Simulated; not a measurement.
Species: SiNH3, the saddle point between HSiNH2 and HNSi + H2 (not a stable molecule), charge 0, singlet.
wB97X-D3(BJ)/def2-SVP geometry:
```xyz
5

N     -0.4093    -0.1727    -0.9094
Si     0.1653     0.2435     0.5793
H      0.5304    -1.1392    -0.4849
H     -1.0815     0.2501    -1.5409
H      1.1020    -1.3104     0.2820
```
Charge 0, spin multiplicity 1.

Hartree-Fock and MP2 correlation energies in hartree. Open shells are spin-unrestricted; no spin-orbit coupling. Cores are frozen in correlated methods. No relativity.

| basis | X | E(HF) | E(corr, MP2) |
|---|---|---|---|
| cc-pV(T+d)Z | 3 | -345.02908 | -0.35127 |
| cc-pV(Q+d)Z | 4 | -345.03700 | -0.37433 |
| cc-pV(5+d)Z | 5 | -345.03897 | withheld |

Problem. Fit E(corr) = E∞ + A/X³ to X = 3 and 4, predict X = 5, and compare with the run.

Solution. A = (-0.35127 - (-0.37433))/(1/27 - 1/64) = 1.0770; E∞ = -0.37433 - A/64 = -0.39116; at X = 5, E∞ + A/125 = -0.38254. The run gave -0.38386, 1.32 mEh below the prediction. The same form on X = 4 and 5 gives E∞ = -0.39386, 2.70 mEh below the first estimate.
